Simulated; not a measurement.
The americium ion Am76+, configuration [Ar] 6p1 (not the ground configuration).

Calculated with a radial shooting solver on a logarithmic mesh with Libxc functionals: Dirac Kohn-Sham, BLYP, spin-unpolarised, spherical densities, finite nucleus; open shells fill j = l - 1/2 first; Fermi nuclear charge, rms radius 5.9048 fm.

Energy parts (hartree):
part                       energy
total                 -23165.1476
kinetic                30335.6373
electron-nucleus      -55373.6532
Hartree                 2130.3387
exchange-correlation    -257.4704

Orbitals (lengths in bohr, moments of r in powers of bohr; <r^-3> diverges for s and p1/2):
| orbital | occ. | eigenvalue (hartree) | <r^-3> | <r^4> | <1/r> | <r> |
|---|---|---|---|---|---|---|
| 1s1/2 | 2 | -4847.534 | - | 1.651e-07 | 129.8 | 0.01302 |
| 2s1/2 | 2 | -1113.082 | - | 0.00002120 | 33.33 | 0.05340 |
| 2p1/2 | 2 | -1086.454 | - | 0.00001193 | 33.27 | 0.04300 |
| 2p3/2 | 4 | -918.8134 | 40490 | 0.00002337 | 23.86 | 0.05338 |
| 3s1/2 | 2 | -436.0121 | - | 0.0006119 | 12.88 | 0.1326 |
| 3p1/2 | 2 | -425.8229 | - | 0.0004985 | 12.80 | 0.1234 |
| 3p3/2 | 4 | -381.1205 | 11870 | 0.0007760 | 10.22 | 0.1394 |
| 6p1/2 | 1 | -92.70531 | - | 0.2243 | 2.622 | 0.6053 |
| 6p3/2 | 0 | -88.81895 | 914.0 | 0.2914 | 2.043 | 0.6667 |

The highest occupied level is 6p1/2 at -2522.6 eV. Summed over all electrons, <r^2> = 0.6043 bohr^2, which gives a Langevin (diamagnetic) susceptibility term of -0.479 x 10^-6 cm^3/mol. The density falls to 0.001 e/bohr^3 at r = 1.16 bohr. The electron density at the nucleus is 7.838e+06 e/bohr^3.

Run time: the calculation behind this took 0.11 s of wall time on one thread (processor not recorded).
